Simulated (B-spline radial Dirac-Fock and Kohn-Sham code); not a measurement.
## Magnetic form factor of the 5d shell of Am¹⁸⁺

System: americium as Am¹⁸⁺ in the configuration [Xe] 4f14 5d9.

Level of theory: configuration-average Dirac-Fock orbitals; a radial atomic solver. ⟨j_K⟩ is the integral of the 5d radial density with the spherical Bessel function j_K(4πsr), s = sin θ/λ.

```
s (Å⁻¹)     ⟨j0⟩     ⟨j2⟩    ⟨j4⟩
      0   1.0000   0.0000  0.0000
   0.05   0.9879   0.0048  0.0000
    0.1   0.9523   0.0189  0.0001
   0.15   0.8954   0.0410  0.0006
    0.2   0.8206   0.0692  0.0019
   0.25   0.7322   0.1012  0.0043
    0.3   0.6348   0.1344  0.0083
   0.35   0.5336   0.1662  0.0142
    0.4   0.4331   0.1944  0.0222
   0.45   0.3376   0.2172  0.0321
    0.5   0.2503   0.2331  0.0438
    0.6   0.1092   0.2428  0.0704
    0.7   0.0183   0.2245  0.0970
    0.8  -0.0262   0.1861  0.1185
    0.9  -0.0358   0.1381  0.1310
      1  -0.0238   0.0901  0.1331
    1.1  -0.0026   0.0491  0.1253
    1.2   0.0191   0.0187  0.1100
    1.4   0.0464  -0.0094  0.0689
    1.6   0.0480  -0.0070  0.0309
```

Radial moments of the shell: ⟨r²⟩ = 0.6604, ⟨r⁴⟩ = 0.6184, ⟨r⁶⟩ = 0.7611 in powers of bohr.

Values without a named source are computed, but for edge energies of neutral atoms, which are taken from tables.
